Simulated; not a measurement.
A set of 12 reactions (ligand exchange), with CCSD(T)/CBS values in kJ/mol:

```json
{"reaction": "`O[SiH2]/C=C/Cl` + `N[SiH2]N` → `N[SiH2]N[SiH2]O` + `C=CCl`", "ΔE": "-67.5"}
{"reaction": "`CN([SiH3])[SiH3]` + `[OH][AlH][CH2]F` → `F[CH2][AlH][O][SiH3]` + `CN[SiH3]`", "ΔE": "-51.6"}
{"reaction": "`[AlH2][CH2][GaH2]` + `OC=S` → `[AlH2][O]C=S` + `[CH3][GaH2]`", "ΔE": "-114.9"}
{"reaction": "`CC([SiH3])[TeH]` + `ClC[TeH]` → `[SiH3][Te]CCl` + `CC[TeH]`", "ΔE": "-60.2"}
{"reaction": "`BC(C)(F)[SiH3]` + H–F → `F[SiH3]` + `BC(C)F`", "ΔE": "-134.5"}
{"reaction": "`BC(C)(F)[SiH3]` + `[AlH2][SH]` → `[AlH2][S][SiH3]` + `BC(C)F`", "ΔE": "-70.0"}
{"reaction": "`B[CH]([SiH3])[GeH3]` + `NC(N)(F)F` → `NC(F)(F)N[SiH3]` + `B[CH2][GeH3]`", "ΔE": "-31.7"}
{"reaction": "`[Li][I]` + HCl → `[Li][Cl]` + HI", "ΔE": "15.4"}
{"reaction": "`CB[SiH2][SiH2]Cl` + `C=CN[SiH3]` → `C=CN([SiH3])[SiH2]Cl` + `CB[SiH3]`", "ΔE": "-45.9"}
{"reaction": "`CCCBS` + `CCO` → `CCOBS` + `CCC`", "ΔE": "-126.6"}
{"reaction": "`[BH2][GeH2][SiH2][SiH3]` + `OC1=CC1` → `[SiH3]OC1=CC1` + `[BH2][GeH2][SiH3]`", "ΔE": "-74.0"}
{"reaction": "`O[SiH2][O][AlH2]` + `[OH][GeH2][OH]` → `O[SiH2][O][GeH2][OH]` + `[OH][AlH2]`", "ΔE": "3.0"}
```

Program: an electronic-structure code. Geometries: PBE0-D4/def2-TZVP. ΔE: electronic, gas phase. CCSD(T)/CBS is the MP2 limit (def2-TZVPP, def2-QZVPP) plus CCSD(T) − MP2 in def2-TZVPP, frozen cores. This one scheme is used for every species. DFT in def2-TZVPP. B3LYP here is the variant with VWN-RPA as its local correlation; programs differ in this. Elements past krypton have def2 core potentials. For Ga, Ge, I, Li, Te outer-core shells are correlated without core-valence functions, which leaves a few kJ/mol of doubt a bond. Scalar relativity is left out up to krypton. Each species was taken in one conformer, which may not be the lowest.

(1) Give the mean, mean absolute and largest difference (level minus CCSD(T)/CBS, kJ/mol) for: r2SCAN-D4, PBE0-D4, B3LYP-D4, ωB97M-V, B2PLYP, PBE0, MP2/def2-TZVPP, CCSD/def2-TZVPP, CCSD(T)/def2-TZVPP, HF/def2-QZVPP, MP2/def2-QZVPP, SCS-MP2/def2-QZVPP, HF/CBS(def2), CCSD/CBS(def2). (An estimate is asked.)

The largest T1 diagnostic in the set is 0.018, for `[AlH2][O]C=S` (customary mark 0.02).

CCSD(T)/CBS is a level of theory with its own doubt, and the functionals carry their triple-zeta basis error, so these figures describe this set and don't rank the functionals.

Answers

(1) Computed: 
```
             level   mean  mean absolute  largest
         r2SCAN-D4    2.3            4.5     12.2
           PBE0-D4    6.0            6.8     19.0
          B3LYP-D4   -1.7            3.8      6.8
           ωB97M-V   -0.2            1.7      5.3
            B2PLYP   -4.2            5.5    -13.9
              PBE0    4.6            6.2     21.8
    MP2/def2-TZVPP   -1.7            2.5     -8.9
   CCSD/def2-TZVPP   -2.7            3.3    -10.4
CCSD(T)/def2-TZVPP   -0.4            1.5      4.0
     HF/def2-QZVPP  -17.0           19.0    -60.6
    MP2/def2-QZVPP   -1.8            2.6     -8.5
SCS-MP2/def2-QZVPP   -5.1            5.3    -14.0
      HF/CBS(def2)  -17.1           19.1    -60.9
    CCSD/CBS(def2)   -2.4            2.6     -9.2
```

Wall-clock times of runs on species here (2 to 14 atoms): PBE0-D4/def2-TZVPP single point (46 runs), 0.15 to 9.6 s each on 2 to 4 threads, plus one NVIDIA H100 GPU for one of the runs; r2SCAN-D4/def2-TZVPP single point (46 runs), 0.5 to 12 s each on 2 to 4 threads, plus one NVIDIA H100 GPU for one of the runs; wB97M-V/def2-TZVPP single point (46 runs), 0.55 to 24 s each on 2 to 4 threads, plus one NVIDIA H100 GPU for one of the runs; CCSD(T)/def2-QZVPP single point (12 runs), 0.75 to 59 s each on 2 to 4 threads, plus one NVIDIA H100 GPU for 2 of the runs; MP2/def2-QZVPP single point (34 runs), 5 to 61 s each on 2 to 4 threads, plus one NVIDIA H100 GPU for 2 of the runs; PBE0-D4/def2-TZVP vibrational analysis (33 runs), 1.2 s to 3 min each on 2 to 4 threads, plus one NVIDIA H100 GPU for one of the runs. They ran on various AMD EPYC, Arm Neoverse and Intel Xeon processors (where recorded). Some hosts and some GPUs were shared, and the program was a development build.
